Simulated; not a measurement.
P2+, configuration [He] 2s2 2p4 3s2 3p1 4s2 (not the ground configuration).

Calculated with a radial shooting solver on a logarithmic mesh with Libxc functionals: non-relativistic Kohn-Sham, LDA (Slater exchange, Perdew-Wang correlation), spin-polarised, spherical densities, point nucleus; open shells are filled with parallel spins first.

Energy parts (hartree):
part                      energy
total                 -326.96306
kinetic                326.32883
electron-nucleus      -751.05488
Hartree                116.79957
exchange-correlation   -19.03659

Orbitals (lengths in bohr, moments of r in powers of bohr; <r^-3> diverges for s and p1/2; r(max) is where P^2 peaks):
orbital  occ.  eigenvalue (hartree)   r(max)  <r^-3>
1s up       1             -80.17836  0.06825       -
1s down     1             -79.99553  0.06819       -
2s up       1              -9.43302   0.4086       -
2s down     1              -9.14539   0.4109       -
2p up       3              -7.83684   0.3369   72.76
2p down     1              -7.50647   0.3400   71.21
3s up       1              -1.94350    1.303       -
3s down     1              -1.85661    1.320       -
3p up       1              -1.53536    1.344   9.925
3p down     0              -1.45099    1.370   9.555
4s up       1              -0.60413    3.234       -
4s down     1              -0.58873    3.306       -

The highest occupied level is 4s down at -16.020 eV. The configuration is held as typed, so some empty levels lie below it. Virial ratio -V/T = 2.00194. The density falls to 0.001 e/bohr^3 at r = 4.85 bohr. The spin density at the nucleus is -0.183 e/bohr^3 (1s -2.712, 2s 1.961, 3s 0.440, 4s 0.128), a Fermi contact field of -9.61 T. Spin moment in Bohr magnetons: 3. The electron density at the nucleus is 2209 e/bohr^3. Summed over all electrons, <r^2> = 36.54 bohr^2, which gives a Langevin (diamagnetic) susceptibility term of -28.9 x 10^-6 cm^3/mol.

Timing: the calculation behind this needed 0.1 s of wall time on one thread (processor not recorded).
